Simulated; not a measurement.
The iron ion Fe+, 25 electrons, occupied as [Ar] 3d5 4s1 5s1 (not the ground configuration).

Calculated with a radial shooting solver on a logarithmic mesh with Libxc functionals: non-relativistic Kohn-Sham, TPSS, spin-polarised, spherical densities, point nucleus; open shells are filled with parallel spins first; meta-GGA in the generalised Kohn-Sham scheme.

Energy parts (hartree):
part                       energy
total                 -1262.93531
kinetic                1262.00993
electron-nucleus      -2987.48533
Hartree                 517.63205
exchange-correlation    -55.09196

Orbitals (lengths in bohr, moments of r in powers of bohr; r(90%) holds 90 % of the orbital's charge):
orbital,occ.,eigenvalue (hartree),<r^4>,r(90%),<r^2>
1s up,1,-256.0432,0.00005601,0.105,0.004684
1s down,1,-256.0411,0.00005601,0.105,0.004684
2s up,1,-30.52663,0.01288,0.418,0.08597
2s down,1,-30.43387,0.01276,0.417,0.08560
2p up,3,-26.39042,0.009653,0.388,0.06896
2p down,3,-26.31601,0.009536,0.387,0.06859
3s up,1,-4.23846,0.9280,1.21,0.7596
3s down,1,-4.00870,0.9455,1.22,0.7660
3p up,3,-3.02282,1.237,1.30,0.8463
3p down,3,-2.79250,1.283,1.31,0.8592
3d up,5,-1.05840,3.698,1.68,1.261
3d down,0,-0.83613,4.589,1.77,1.381
4s up,1,-0.65932,68.01,3.54,6.586
5s up,1,-0.21416,2008,8.20,38.14

The highest occupied level is 5s up at -5.827 eV. The configuration is held as typed, so some empty levels lie below it. The electron density at the nucleus is 1.192e+04 e/bohr^3. The density falls to 0.001 e/bohr^3 at r = 3.82 bohr. The spin density at the nucleus is 8.516 e/bohr^3 (1s 0.071, 2s -2.031, 3s 1.009, 4s 8.091, 5s 1.375), a Fermi contact field of 446 T. Spin moment in Bohr magnetons: 7. Summed over all electrons, <r^2> = 58.26 bohr^2, which gives a Langevin (diamagnetic) susceptibility term of -46.1 x 10^-6 cm^3/mol. Virial ratio -V/T = 2.00073.

Time and hardware: the run behind this took 0.16 s of wall time on one thread (processor not recorded).
